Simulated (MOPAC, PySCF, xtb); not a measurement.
Stepwise substitution at one centre (Ga N(CH3)2-I). Gas-phase values, no solvent. One relaxed conformer stands for each flexible species; it need not be the lowest. Strings in code marks are SMILES.

Quantity: redistribution energy (mixed species minus the weighted end members), in kJ/mol. Semi-empirical values (MOPAC) are differences of heats of formation.

Level 1: B3LYP/LANL2DZ // PBE0-D3(BJ)/def2-SVP (PySCF)
Level 2: AM1 // PBE0-D3(BJ)/def2-SVP (MOPAC)
Level 3: GFN2-xTB (xtb)
Level 4: PM6 // PBE0-D3(BJ)/def2-SVP (MOPAC)

| species | level 2 | level 3 | level 4 |
|---|---|---|---|
| 2 of 3 N(CH3)2 replaced by I: `[N]([Ga]([I])[I])(C)C` (C–N–Ga–I torsion 0°) | -20.37 | -24.86 | -41.16 |

Problem. What does level 1 give for each?

Solution. 
- 2 of 3 N(CH3)2 replaced by I: `[N]([Ga]([I])[I])(C)C` (C–N–Ga–I torsion 0°): -27.08
